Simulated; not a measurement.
MoC4N4O4⁺, that is Mo(NCO)4 with one electron fewer. Total charge 1; doublet. Geometry PBE-D4/def2-SVP, that of the neutral singlet; atoms count from 1.

Cartesian coordinates in Å:
```
Mo -0.001 0.001 -0.001
N -0.335 -0.486 1.817
C -0.539 -0.784 2.986
O -0.731 -1.063 4.118
N 1.893 -0.217 -0.148
C 3.103 -0.375 -0.238
O 4.271 -0.537 -0.323
N -0.653 -0.972 -1.513
C -1.061 -1.583 -2.490
O -1.452 -2.166 -3.442
N -0.906 1.677 -0.160
C -1.502 2.741 -0.257
O -2.086 3.764 -0.349
```

In the def2 sets Mo takes a core potential; there is no spin–orbit coupling.

Q: Estimate the Mulliken populations from the PBE0/def2-TZVP orbitals of the program.

A: 
```tsv
atom	charge (e)	spin (α − β)	d electrons
Mo1	1.70	0.80	3.68
N2	-0.44	-0.01	–
C3	0.36	0.02	–
O4	-0.10	0.03	–
N5	-0.44	-0.01	–
C6	0.36	0.02	–
O7	-0.10	0.03	–
N8	-0.44	-0.01	–
C9	0.36	0.02	–
O10	-0.10	0.03	–
N11	-0.44	-0.01	–
C12	0.36	0.02	–
O13	-0.10	0.03	–
```
Mulliken values depend strongly on the basis.

Q: Where does the spin sit?

A: Summed by element: Mo 0.80, N -0.03, C 0.10, O 0.13, of 1 unpaired in all. Largest on single atoms: Mo1 0.80, O4 0.03, O10 0.03.

Q: And the Mayer bond orders between heavy atoms (over 0.3)?

A: Mo1–N2 1.04 (1.91 Å); Mo1–N5 1.04 (1.91 Å); Mo1–N8 1.04 (1.91 Å); Mo1–N11 1.04 (1.91 Å); N2–C3 1.92 (1.22 Å); C3–O4 2.20 (1.18 Å); N5–C6 1.92 (1.22 Å); C6–O7 2.20 (1.18 Å); N8–C9 1.92 (1.22 Å); C9–O10 2.20 (1.18 Å); N11–C12 1.92 (1.22 Å); C12–O13 2.20 (1.18 Å).
